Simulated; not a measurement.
`B[SiH](Cl)O[SiH3]` → `BCl` + `[SiH]O[SiH3]` at 700 K and 1 bar (silylene formation by 1,1-elimination).

Program: an electronic-structure code. Geometries: PBE0-D4/def2-TZVP. ΔE: electronic, gas phase. CBS: MP2 limit from def2 TZ/QZ plus the TZ coupled-cluster correction, frozen cores. This one scheme is used for every species. Each species was taken in one conformer, which may not be the lowest.

| species | CCSD(T)/CBS energy (Eh) | H − E (kJ/mol) | S (J/(mol·K)) |
| --- | --- | --- | --- |
| `B[SiH](Cl)O[SiH3]` | -1141.61292 | 251.8 | 542.1 |
| `BCl` | -485.78909 | 86.3 | 276.7 |
| `[SiH]O[SiH3]` | -655.75389 | 152.1 | 389.4 |

H − E and S are ideal-gas, rigid-rotor, harmonic terms from PBE0-D4/def2-TZVP, for one conformer and one mirror image of each species. 1 Eh = 2625.50 kJ/mol, R = 8.31446 J/(mol·K).

Question: By hand: ΔE, ΔH, ΔS and ΔG.

Answer: ΔE = (-485.78909) + (-655.75389) − (-1141.61292) = 0.06994 Eh = 183.6 kJ/mol. Δ(H − E) = 86.3 + 152.1 − 251.8 = -13.4, so ΔH = 170.2 kJ/mol. ΔS = 276.7 + 389.4 − 542.1 = 124.0 J/(mol·K). ΔG = 170.2 − 700 × (124.0)/1000 = 83.4 kJ/mol.

Question: By hand: the equilibrium constant, and the temperature at which ΔG would vanish if ΔH and ΔS stayed fixed.

Answer: log₁₀ K = −ΔG/(RT ln 10) = -6.2. ΔG = 0 at ΔH/ΔS = 1373 K.

The number of gas molecules changes by +1, which sets the sign of ΔS. A doubt of 5 kJ/mol in ΔE shifts log₁₀ K by 0.4 here. Other conformers and mirror images would add mixing entropy, several J/(mol·K) or more a flexible species. Modes under 60 cm⁻¹, often nearly free rotors, make the harmonic entropy too high. These are equilibria of isolated gas molecules and say nothing of rates. Largest T1 diagnostic: 0.014 (customary marks: 0.02 for closed shells, 0.045 for open ones).

Wall-clock times of runs on species here (4 to 11 atoms): PBE0-D4/def2-TZVP relaxation (3 runs), 3.1 s to 2.1 min each; PBE0-D4/def2-TZVP vibrational analysis (3 runs), 3.1 s to 2.5 min each. They ran on 2 to 4 threads of Arm Neoverse V2 (where recorded). Some hosts were shared, and the program was a development build.
